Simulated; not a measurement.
Results of a calculation; reference values are marked as such.
Problem. Coherent X-ray form factor from a spherical all-electron density. Code: a radial shooting solver on a logarithmic mesh with Libxc functionals. Model: Dirac Kohn-Sham, PBE, spin-unpolarised, spherical densities, point nucleus.

| sin(theta)/lambda (1/angstrom) | f0 (electrons) |
|---|---|
| 0.05 | 57.891 |
| 0.1 | 57.566 |
| 0.15 | 57.031 |
| 0.2 | 56.295 |
| 0.25 | 55.369 |
| 0.3 | 54.269 |
| 0.4 | 51.620 |
| 0.5 | 48.504 |
| 0.6 | 45.095 |
| 0.8 | 38.045 |
| 1 | 31.549 |
| 1.25 | 25.080 |
| 1.5 | 20.599 |
| 2 | 15.750 |

The species is in the configuration that NIST lists as its ground one. Which atom or ion scatters so?

Solution. The polonium ion Po26+, [Kr] 4d10 4f12. Extrapolating in s^2 from the first two rows gives f0(0) = 58.0, near the electron count 58; among species with that count, the fall with angle is slower the higher Z, and the table is that of Z = 84.

The run behind this took 0.18 s of wall time on one thread (processor not recorded).
